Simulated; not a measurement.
Md14+, configuration [Hg] 5f6 6p1 (the NIST ground configuration).

All-electron calculation, Dirac Kohn-Sham, exchange-only PBE, spin-unpolarised, spherical densities, finite nucleus; open shells fill j = l - 1/2 first; Fermi nuclear charge, rms radius 5.89 fm (estimated from 0.836 A^(1/3) + 0.57 fm). Program: a radial shooting solver on a logarithmic mesh with Libxc functionals.

Energy parts (eV):
total: -972753.43
kinetic: 1261781.73
electron-nucleus: -2553616.23
Hartree: 334193.97
exchange: -15112.90

Orbitals (lengths in bohr, moments of r in powers of bohr; <r^-3> diverges for s and p1/2):
| orbital | occ. | eigenvalue (eV) | <r^2> | <1/r> | <r> | <r^-3> | small-component weight |
|---|---|---|---|---|---|---|---|
| 1s1/2 | 2 | -146034.5 | 0.0001990 | 146.4 | 0.01181 | - | 1.59e-01 |
| 2s1/2 | 2 | -28509.79 | 0.002882 | 37.89 | 0.04866 | - | 3.82e-02 |
| 2p1/2 | 2 | -27636.74 | 0.001934 | 37.99 | 0.03877 | - | 3.85e-02 |
| 2p3/2 | 4 | -21478.44 | 0.003089 | 25.42 | 0.05031 | 49880 | 3.11e-02 |
| 3s1/2 | 2 | -7601.722 | 0.01874 | 13.61 | 0.1274 | - | 1.33e-02 |
| 3p1/2 | 2 | -7191.547 | 0.01663 | 13.55 | 0.1188 | - | 1.33e-02 |
| 3p3/2 | 4 | -5738.224 | 0.02264 | 10.21 | 0.1394 | 12900 | 1.11e-02 |
| 3d3/2 | 4 | -5092.585 | 0.01678 | 10.11 | 0.1195 | 2318 | 1.10e-02 |
| 3d5/2 | 6 | -4815.557 | 0.01835 | 9.509 | 0.1254 | 1679 | 1.05e-02 |
| 4s1/2 | 2 | -2230.189 | 0.08521 | 5.843 | 0.2744 | - | 5.01e-03 |
| 4p1/2 | 2 | -2037.857 | 0.08383 | 5.741 | 0.2711 | - | 4.91e-03 |
| 4p3/2 | 4 | -1640.888 | 0.1092 | 4.597 | 0.3101 | 3591 | 4.08e-03 |
| 4d3/2 | 4 | -1337.449 | 0.1060 | 4.427 | 0.3034 | 618.4 | 3.86e-03 |
| 4d5/2 | 6 | -1267.315 | 0.1136 | 4.214 | 0.3144 | 434.2 | 3.67e-03 |
| 4f5/2 | 6 | -867.7808 | 0.1019 | 3.981 | 0.2964 | 113.4 | 3.33e-03 |
| 4f7/2 | 8 | -848.1365 | 0.1054 | 3.901 | 0.3016 | 104.7 | 3.25e-03 |
| 5s1/2 | 2 | -713.3061 | 0.3421 | 2.676 | 0.5532 | - | 1.78e-03 |
| 5p1/2 | 2 | -632.5899 | 0.3617 | 2.570 | 0.5676 | - | 1.68e-03 |
| 5p3/2 | 4 | -526.3241 | 0.4652 | 2.141 | 0.6443 | 963.4 | 1.37e-03 |
| 5d3/2 | 4 | -406.5079 | 0.5402 | 1.946 | 0.6915 | 147.2 | 1.17e-03 |
| 5d5/2 | 6 | -390.0874 | 0.5767 | 1.866 | 0.7148 | 102.3 | 1.11e-03 |
| 6s1/2 | 2 | -290.7082 | 1.297 | 1.280 | 1.082 | - | 5.95e-04 |
| 6p1/2 | 1 | -260.5803 | 1.444 | 1.204 | 1.141 | - | 5.41e-04 |
| 5f5/2 | 6 | -251.0682 | 0.8084 | 1.532 | 0.8400 | 19.49 | 7.85e-04 |
| 5f7/2 | 0 | -247.7781 | 0.8319 | 1.506 | 0.8524 | 17.91 | 7.65e-04 |
| 6p3/2 | 0 | -232.0262 | 1.791 | 1.048 | 1.272 | 265.0 | 4.57e-04 |

The highest occupied level is 5f5/2 at -251.07 eV. The density falls to 0.001 e/bohr^3 at r = 2.23 bohr. For comparison, the ionisation energy in NIST's Atomic Spectra Database is 282 eV (theoretical). In exact Kohn-Sham theory the highest level is minus the ionisation energy, but local and semilocal functionals leave it too shallow, through self-interaction and a potential that decays too fast; potentials with the right tail come closer. Summed over all electrons, <r^2> = 21.47 bohr^2, which gives a Langevin (diamagnetic) susceptibility term of -17 x 10^-6 cm^3/mol. The electron density at the nucleus is 1.328e+07 e/bohr^3.

Beside tabulated values, note that spin-unpolarised runs miss the spin-polarisation part of the exchange energy of open shells.

Time and hardware: the run behind this took 0.24 s on one thread (processor not recorded).
